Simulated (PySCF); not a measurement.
Computed properties of Si(CCH)(Cl)(Me)2 (C4H7ClSi), SMILES C#C[Si](C)(C)Cl

Si(CCH)(Cl)(Me)2 (C4H7ClSi), SMILES C#C[Si](C)(C)Cl. Coordinates come from a B3LYP-D3(BJ)/def2-SVP optimisation. Other conformers were not sampled. All values are computed for the isolated molecule unless a solvent is named; none is compared with measurement here.

**Structure.** The optimised structure has Cs symmetry. All 33 harmonic modes at B3LYP-D3(BJ)/def2-SVP (PySCF) are real, so it is a minimum. With heavy atoms numbered as in [CH:1]#[C:2][Si:3]([CH3:4])([CH3:5])[Cl:6], the shortest bond between them is C1–C2 at 1.217 Å and the longest Si3–Cl6 at 2.093 Å.

**Vibrations.** The strongest infrared lines (harmonic, unscaled, degenerate partners summed) lie at 842 cm⁻¹ (154 km/mol, H 62 %, C 22 %, Si 16 %), 866 cm⁻¹ (118 km/mol, H 62 %, C 23 %, Si 15 %), 800 cm⁻¹ (109 km/mol, H 37 %, Si 37 %, C 26 %). The softest mode is at 112 cm⁻¹ and the zero-point energy is 59.5 kcal/mol.

**Electronic structure.** CAM-B3LYP/def2-TZVP (PySCF) places the frontier levels at -9.55 and 0.82 eV, a gap of 10.37 eV, and gives a dipole moment of 2.13 D and a mean polarisability of 80.3 bohr³. PBE/def2-TZVP (PySCF) at the same geometry gives -6.96 and -1.27 eV, so its gap is 4.68 eV narrower. An orbital gap is neither the optical nor the fundamental gap.

**Excitations.** TDDFT-B3LYP/def2-SVPD (PySCF) has S1 at 5.88 eV (211 nm, f = 0.000, dark); the most intense of the 10 singlets computed lies at 7.41 eV (f = 0.08). T1 (TDA) is at 4.89 eV. TDDFT-PBE/def2-SVPD (PySCF) puts S1 at 5.73 eV. No vertical singlet excitation falls in the visible range (under 3.1 eV).

**NMR.** GIAO shifts at PBE0/pcSseg-1 (PySCF) (non-relativistic, atoms alike by connectivity averaged): ¹³C from 7.0 to 106.0 ppm against TMS; ¹H from 0.8 to 2.7 ppm against TMS; ²⁹Si at 9.6 ppm against TMS. Without spin–orbit terms, shifts of atoms bonded to Cl or Br come out too high.
